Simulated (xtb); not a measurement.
C3H7O (SMILES C[C](C)O), doublet, at a GFN2-xTB geometry, atoms displaced at random by about 0.06 Å a coordinate; GFN2-xTB in xtb.

Starting point, a job that works:

Here is a job for xtb.
```
$ xtb mol.xyz --gfn 2 --chrg 0 --uhf 1 --opt --json

# file mol.xyz
11

O      0.06011131     1.37067053     0.11270536
C      0.09713068     0.01105152     0.07367830
H      0.89443468     1.73669606     0.14743331
C     -1.33467132    -0.62301840    -0.05016902
C      1.30950395    -0.68811086    -0.09799511
H     -1.50889073    -0.93360885    -1.17018929
H      1.55623465    -0.72935109    -1.16235236
H     -2.14110948     0.11841293     0.29298318
H      2.12710449    -0.30937059     0.43005485
H     -1.53928051    -1.53935862     0.49234449
H      1.15096292    -1.70966071     0.24316177
```

It converges to -13.98280 Eh.

Edit:
```diff
-$ xtb mol.xyz --gfn 2 --chrg 0 --uhf 1 --opt --json
+$ xtb mol.xyz --gfn 2 --chrg 0 --uhf 1 --opt --charge=0 --json
```

Predict the outcome of the edited job.

An option is misspelt. The program ignores the option; the run is otherwise unchanged.

Edit:
```diff
-$ xtb mol.xyz --gfn 2 --chrg 0 --uhf 1 --opt --json
+$ xtb mol.xyz --gfn 3 --chrg 0 --uhf 1 --opt --json
```

What does the program do after this edit?

--gfn 3 names no method. The program accepts it and gives the same energy as the correct input, -13.98280 Eh, so here the slip does no harm.

Edit:
```diff
-$ xtb mol.xyz --gfn 2 --chrg 0 --uhf 1 --opt --json
+$ xtb mol.xyz --gfn 2 --chrg 0 --uhf 1 --opt --alpb ch22cl2 --json
```

What does the program do after this edit?

The solvent name is misspelt. The program stops before any SCF cycle: `-1- solv_model_loadInternalParam: solvent: 'ch22cl2' is not parametrized`.
